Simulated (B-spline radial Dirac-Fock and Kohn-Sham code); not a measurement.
# Binding energies of Pu¹⁰⁺

System: plutonium as Pu¹⁰⁺ in the configuration [Xe] 4f14 5d10 5f2 6s2 6p2; nuclear rms radius 5.8948 fm (A = 244).

Level of theory: relaxed Dirac-Fock hole states (ΔSCF) with Breit and QED corrections and a finite nucleus; a B-spline atomic structure program. The model has no electron correlation. Energies are counted from the vacuum level.

All terms are in eV, carry their sign (relaxation lowers the binding energy) and add up to the binding energy; ⟨r⟩ is the mean radius of the orbital in the initial state.

```tsv
subshell	−ε (Koopmans)	relaxation	Gaunt	retardation	self-energy	vacuum polarisation	binding energy	⟨r⟩ (bohr)
K (1s)	122842.0	-101.92	-572.89	55.53	-372.64	95.97	121946.0	0.013
L1 (2s)	23448.7	-59.19	-70.41	5.51	-61.79	15.39	23278.2	0.055
L2 (2p1/2)	22607.9	-65.18	-118.60	11.15	-6.03	1.95	22431.2	0.044
L3 (2p3/2)	18342.2	-58.67	-74.34	17.92	-5.69	-0.46	18220.9	0.055
M1 (3s)	6161.7	-31.67	-14.04	1.11	-14.51	3.61	6106.1	0.142
M2 (3p1/2)	5779.3	-33.34	-23.63	1.80	-1.78	0.50	5722.8	0.134
M3 (3p3/2)	4781.0	-29.77	-14.32	3.64	-1.51	-0.14	4738.9	0.152
M4 (3d3/2)	4181.4	-33.55	-10.53	1.04	0.92	-0.16	4139.1	0.131
M5 (3d5/2)	3982.8	-32.39	-7.40	1.13	0.42	-0.15	3944.4	0.137
N1 (4s)	1749.1	-12.75	-3.26	0.26	-3.88	0.97	1730.4	0.309
N2 (4p1/2)	1574.3	-12.95	-5.58	0.41	-0.39	0.13	1555.9	0.307
N3 (4p3/2)	1307.7	-11.14	-3.04	0.88	-0.32	-0.05	1294.0	0.342
N4 (4d3/2)	1029.4	-11.45	-1.75	0.14	0.29	-0.05	1016.6	0.338
N5 (4d5/2)	980.4	-10.93	-1.00	0.17	0.17	-0.05	968.7	0.349
N6 (4f5/2)	613.3	-11.83	0.06	-0.10	0.26	-0.04	601.6	0.337
N7 (4f7/2)	600.4	-11.55	0.40	-0.09	0.21	-0.04	589.4	0.342
O1 (5s)	521.9	-3.52	-0.74	0.05	-0.97	0.24	517.0	0.641
O2 (5p1/2)	449.9	-3.38	-1.23	0.08	-0.06	0.02	445.3	0.665
O3 (5p3/2)	384.6	-2.69	-0.61	0.20	-0.05	-0.02	381.4	0.737
O4 (5d3/2)	274.7	-2.28	-0.23	0.01	0.09	-0.02	272.2	0.808
O5 (5d5/2)	264.5	-2.10	-0.09	0.02	0.06	-0.02	262.4	0.833
O6,7 (5f)	149.3	-1.10	0.12	-0.02	0.05	-0.01	148.3	1.062
P1 (6s)	188.9	-0.50	-0.19	0.01	-0.26	0.06	188.1	1.295
P2,3 (6p)	155.2	-0.33	-0.21	0.04	-0.01	0.00	154.7	1.513
```

For the deepest level, K (1s), the Breit terms make up -0.424 % of the binding energy, QED -0.227 % and orbital relaxation -0.084 %.

Going to the tabulated ground configuration of the next ion removes an electron from O6,7 (5f), computed at 148.3 eV. NIST lists 159 ± 8 eV as the ionisation energy of this species (theoretical), +10.70 eV from the computed value. Where a p, d or f shell is open in either ion the computed value averages over both j values and all terms, while the table refers to the lowest levels; that difference holds spin-orbit splitting (largest in heavy or highly charged ions), term energies where several electrons share open shells, and correlation, and it can reach 10 % or more.
